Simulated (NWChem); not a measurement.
# C$_{3}$H$_{2}$F$_{2}$O$_{2}$; SMILES C1(F)(F)OC(O1)=C

```xyz
9

C      0.0000     0.0000     2.4785
C      0.0000     0.0000     1.1601
O      1.0095     0.0000     0.2255
C      0.0000     0.0000    -0.7281
F      0.0000     1.0654    -1.5000
F      0.0000    -1.0654    -1.5000
O     -1.0095     0.0000     0.2255
H      0.9465     0.0000     3.0162
H     -0.9465     0.0000     3.0162
```
Atoms are numbered in this order, from 1.

Results from NWChem. Pople sets run with spherical d functions. All runs use the structure optimised with PBE0/def2-SVP. GIAO values for the isolated, static molecule; σ is the absolute isotropic shielding, δ = σ(reference) − σ with the isolated reference molecule computed at the same levels (13C: tetramethylsilane, 19F: trichlorofluoromethane, 1H: tetramethylsilane, 17O: water).

For level Hartree-Fock/6-31G*:

```yaml
"δ C1 (ppm)": 64.5
"δ O3 (ppm)": 148.2
"δ C4 (ppm)": 106.5
"δ F5 (ppm)": -33.7
"δ H8 (ppm)": 3.97
```

Problem. What are these values for level B3LYP/6-31G*?

Solution. 
- δ C1 (ppm): 57.0
- δ O3 (ppm): 172.9
- δ C4 (ppm): 119.4
- δ F5 (ppm): -75.7
- δ H8 (ppm): 3.45
